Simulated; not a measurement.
Calculated with an electronic-structure code (gas phase, PBE0-D4/def2-TZVP geometries, no zero-point term in ΔE). CCSD(T)/CBS is the MP2 limit (def2-TZVPP, def2-QZVPP) plus CCSD(T) − MP2 in def2-TZVPP, frozen cores. This one scheme is used for every species. DFT in def2-TZVPP. B3LYP here is the variant with VWN-RPA as its local correlation; programs differ in this. For Br outer-core shells are correlated without core-valence functions, which leaves a few kJ/mol of doubt a bond. Scalar relativity is left out up to krypton. Each species was taken in one conformer, which may not be the lowest. Close contacts that the SMILES don't draw, and that count in the energies: Br···B 2.66 Å in `B[SiH](F)Br`.

Consider the formal exchange of groups at the Si–O bond: `O=CO[SiH](F)Br` + BH₃ → `B[SiH](F)Br` + `O=CO`.

| level | ΔE (kJ/mol) | difference from CCSD(T)/CBS |
| --- | --- | --- |
| PBE-D4 | 71.5 | -40.3 |
| B3LYP-D4 | 105.6 | -6.2 |
| ωB97X-V | 108.4 | -3.4 |
| B2PLYP | 109.8 | -2.0 |
| PBE0 | 84.1 | -27.7 |
| MP2/def2-TZVPP | 117.5 | 5.7 |
| CCSD/def2-TZVPP | 116.4 | 4.6 |
| HF/def2-QZVPP | 147.5 | 35.7 |
| HF/CBS(def2) | 147.9 | 36.1 |
| MP2/CBS(def2) | 117.8 | 6.0 |
| CCSD(T)/CBS | 111.8 | 0 |

Largest T1 diagnostic among the species: 0.016.

The D4 term adds +4.8 kJ/mol with B3LYP and +2.8 kJ/mol with PBE0; it sums over pairs of atoms, weighted by their polarisabilities, and B3LYP, whose exchange is more repulsive, gets the larger term. In def2-TZVPP, CCSD(T) changes the Hartree–Fock value by −33.4 kJ/mol (the triples alone add −4.9 kJ/mol) and MP2 changes it by −27.5 kJ/mol.

CCSD(T)/CBS has its own doubt, a few kJ/mol and more with outer-core shells, so smaller differences from it don't rank the levels.

Wall-clock times of runs on species here (4 to 8 atoms): PBE-D4/def2-TZVPP single point (4 runs), 0.65 to 3.4 s each on 2 to 4 threads; wB97X-V/def2-TZVPP single point (4 runs), 1.3 to 11 s each on 2 to 4 threads; PBE0-D4/def2-TZVP relaxation (4 runs), 2 to 62 s each on 2 to 4 threads; CCSD(T)/def2-QZVPP single point (2 runs), 4.6 s to 8 min each on 2 threads. They ran on AMD EPYC or Arm Neoverse V1 (where recorded). Some hosts were shared, so the times are rough. The program was a development build.
